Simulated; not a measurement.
Values are calculated unless marked as measured or tabulated.
Species: the strontium ion Sr16+. Configuration: [Ar] 3d4 (the NIST ground configuration).

Code: a radial shooting solver on a logarithmic mesh with Libxc functionals. Model: scalar-relativistic Kohn-Sham, PBE, spin-unpolarised, spherical densities, point nucleus.

Energy parts (eV):
total: -83048.961
kinetic: 85271.386
electron-nucleus: -188675.013
Hartree: 22750.121
exchange-correlation: -2395.454

Orbitals (lengths in bohr, moments of r in powers of bohr; r(max) is where P^2 peaks; r(90%) holds 90 % of the orbital's charge):
| orbital | occ. | eigenvalue (eV) | r(max) | r(90%) |
|---|---|---|---|---|
| 1s | 2 | -16457.36 | 0.02554 | 0.0701 |
| 2s | 2 | -2675.741 | 0.1450 | 0.265 |
| 2p | 6 | -2436.944 | 0.1159 | 0.244 |
| 3s | 2 | -782.6826 | 0.4197 | 0.672 |
| 3p | 6 | -704.7753 | 0.4101 | 0.680 |
| 3d | 4 | -583.5244 | 0.3442 | 0.659 |
| 4s | 0 | -352.6589 | 0.9331 | 1.35 |
| 4p | 0 | -324.2766 | 0.9571 | 1.40 |

The highest occupied level is 3d at -583.52 eV. Summed over all electrons, <r^2> = 2.993 bohr^2, which gives a Langevin (diamagnetic) susceptibility term of -2.37 x 10^-6 cm^3/mol. For comparison, the ionisation energy in NIST's Atomic Spectra Database is 612 eV (theoretical). In exact Kohn-Sham theory the highest level is minus the ionisation energy, but local and semilocal functionals leave it too shallow, through self-interaction and a potential that decays too fast; potentials with the right tail come closer. The density falls to 0.001 e/bohr^3 at r = 1.33 bohr.

Beside tabulated values, note that spin-unpolarised runs miss the spin-polarisation part of the exchange energy of open shells.

The calculation behind this took 0.07 s (wall time) on one thread (processor not recorded).
